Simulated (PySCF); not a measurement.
Species: MoO2(OMe)2, C2H6MoO4 (singlet state).
Structure used (PBE0-D3(BJ)/def2-SVP), in Å, numbered top down from 1:
```xyz
13
C2H6MoO4 angstrom
Mo     0.4910   -0.0105    0.4052
O      0.5497    0.0549    2.0821
O      2.0804   -0.0831   -0.1278
O     -0.3364    1.5023   -0.2629
C     -0.2623    2.8976   -0.2138
H     -0.3312    3.2595    0.8257
H     -1.1014    3.3183   -0.7897
H      0.6826    3.2548   -0.6566
O     -0.4329   -1.5090   -0.1541
C     -0.3398   -2.9002   -0.2489
H      0.6052   -3.2009   -0.7320
H     -1.1802   -3.2724   -0.8554
H     -0.3942   -3.3634    0.7503
```

Theory: PBE0-D3(BJ)/def2-SVP geometry optimisation, gas phase, def2 core potentials past Kr (PySCF 2.14.0).

Task: Which atoms are bound to Mo1, and at what distances?

Result: 4 atoms: O3 1.678 Å, O2 1.679 Å, O9 1.847 Å, O4 1.849 Å. The nearest atom not counted as bound is C5, at 3.07 Å (others tie with it).

Task: List the angles at Mo1.

Result: 
| angle | degrees | distance of the outer atoms (Å) |
| --- | --- | --- |
| O2–Mo1–O9 | 110.6 | 2.90 |
| O2–Mo1–O4 | 110.2 | 2.89 |
| O3–Mo1–O4 | 110.1 | 2.89 |
| O3–Mo1–O9 | 110.0 | 2.89 |
| O4–Mo1–O9 | 109.3 | 3.01 |
| O2–Mo1–O3 | 106.6 | 2.69 |

Task: What is the shape at Mo1?

Result: Tetrahedral: angles from 106.6° to 110.6°; τ4 = (360° − α − β)/141° = 0.99 with α and β the two widest (0 for a square, 1 for a tetrahedron). The Mo–O distances aren't all alike: 1.678 to 1.849 Å.

Task: What are the other bond lengths?

Result: O4–C5, O9–C10 1.398 Å; C5–H6 and 5 like bonds 1.102 Å.

Task: Give some angles away from the centre.

Result: Mo1–O4–C5 141.3°, Mo1–O9–C10 142.6°.

Task: What are the rotational constants (commonest isotopes, rigid rotor)?

Result: A = 3186, B = 1261, C = 1157 MHz: an asymmetric top.

Charge 0, singlet. Whether it is a minimum is left open (no frequencies).

Time and hardware: the PBE0-D3(BJ)/def2-SVP geometry optimisation behind this (13 atoms in its input) took 2.8 min (wall time) on one thread of Arm Neoverse V1, with a peak memory of 0.55 GiB. The host was shared with other jobs.
